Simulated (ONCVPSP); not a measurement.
**Building the ONCV potential for Re (Z = 75) (PBEsol, scalar-relativistic).**

```json
{
  "Element": "Re (Z = 75)",
  "Generator": "ONCVPSP 4.0.1",
  "Type": "optimised norm-conserving Vanderbilt (ONCV)",
  "Functional": "PBEsol",
  "Relativity": "scalar-relativistic",
  "Frozen core": "[Xe] 4f14",
  "Valence charge": "7",
  "Reference configuration": "5d5 6s1 (charge +1)",
  "Partial waves": "6s: rc 2.35 bohr, ncon 4, nbas 7, qcut 3.3 1/bohr, 2 projectors, debl 3.7 Ha; p scattering state at 0.16 Ha: rc 2.25 bohr, ncon 3, nbas 8, qcut 3.8 1/bohr, 3 projectors, debl 3.3 Ha; 5d: rc 2.25 bohr, ncon 4, nbas 8, qcut 8 1/bohr, 2 projectors, debl 3.3 Ha",
  "Local potential": "polynomial inside 1.55 bohr (lpopt 5, dvloc0 1 Ha)",
  "Core correction": "Teter function, fcfact 4.25, rcfact 1.4"
}
```

All-electron outer shells of the reference configuration (PBEsol, scalar-relativistic, ld1.x):

```json
{"shell": "4f", "level (eV)": "-50.12", "outermost node (bohr)": "–", "outermost maximum (bohr)": "0.41"}
{"shell": "5d", "level (eV)": "-12.99", "outermost node (bohr)": "0.62", "outermost maximum (bohr)": "1.41"}
{"shell": "6s", "level (eV)": "-12.73", "outermost node (bohr)": "1.24", "outermost maximum (bohr)": "2.48"}
```

Does this generation succeed?

No. ONCVPSP 4.0.1 stopped with "ERROR pspot: first pseudo wave function has node, program will stop": the optimised pseudo-wave of the first projector has a node, so the radial equation cannot be inverted for a potential. It happened in the s channel.

The ONCVPSP run behind this lasted 0.53 s of wall time on one thread (processor not recorded). Launch command: `oncvpsp.x < Re.dat > Re.out`.
